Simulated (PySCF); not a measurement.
# Two-component Hartree-Fock for At(71+) (astatine, charge +71)

Start: [Ne] 3s2 3p2; 3p1/2 filled at m_j = -1/2, +1/2. Calculated with PySCF 2.14 in an uncontracted even-tempered set (17 s from 26 bohr⁻², ratio 2.4; 14 p from 34 bohr⁻², ratio 2.4; 4 d from 110 bohr⁻², ratio 2.6; 4 f from 170 bohr⁻², ratio 2.6): generalised Hartree-Fock with the X2C-1e Hamiltonian and a Gaussian nucleus; one run each with spin-orbit coupling (SO) switched off, then screened by Boettger's factors.

| spinor shell | electrons | ε, spin-free (eV) | ε, screened SO (eV) | weight of nominal j (screened SO) | rms radius, screened SO (bohr) |
| --- | --- | --- | --- | --- | --- |
| 1s1/2 | 2 | -102719.1 | -102647.9 | 1.000 | 0.0172 |
| 2s1/2 | 2 | -23737.9 | -23708.6 | 1.000 | 0.0685 |
| 2p1/2 | 2 | -21152.4 | -23087.7 | 1.000 | 0.0576 |
| 3s1/2 | 2 | -9561.9 | -9550.6 | 1.000 | 0.165 |
| 3p1/2 | 2 | -8844.9 | -9339.8 | 1.000 | 0.155 |

(1) Where does 2p3/2 lie, and what is the 2p spin-orbit splitting (screened SO)?

| quantity | spin-free | screened SO |
| --- | --- | --- |
| E (hartree) | -16465.37427 | -16540.59664 |
| M_J | 0 | 0 |
| ⟨J²⟩ | 2.000 | 0.000 |
| ⟨L²⟩ | 2.000 | 1.367 |
| ⟨S²⟩ | 2.000 | 1.367 |

Breit and QED terms are absent; they matter most for the inner s and p1/2 levels.

Densities and radii are taken from the X2C orbitals without a picture-change correction, which distorts them close to the nucleus.

Without spin-orbit coupling the j labels of p, d and f shells carry no meaning; the spin-free column gives the mean over the occupied spinors of each nl shell.

## Answers

(1) At -20401.6 eV, 2686.2 eV above 2p1/2.

Time and hardware: of two timed runs behind this, the shorter took 3.8 s of wall time and the longer 7 s, on one thread of Intel Xeon Platinum 8375C. The hosts were shared with other jobs, which can slow a run. Work shared with other runs, such as the integrals, isn't counted.
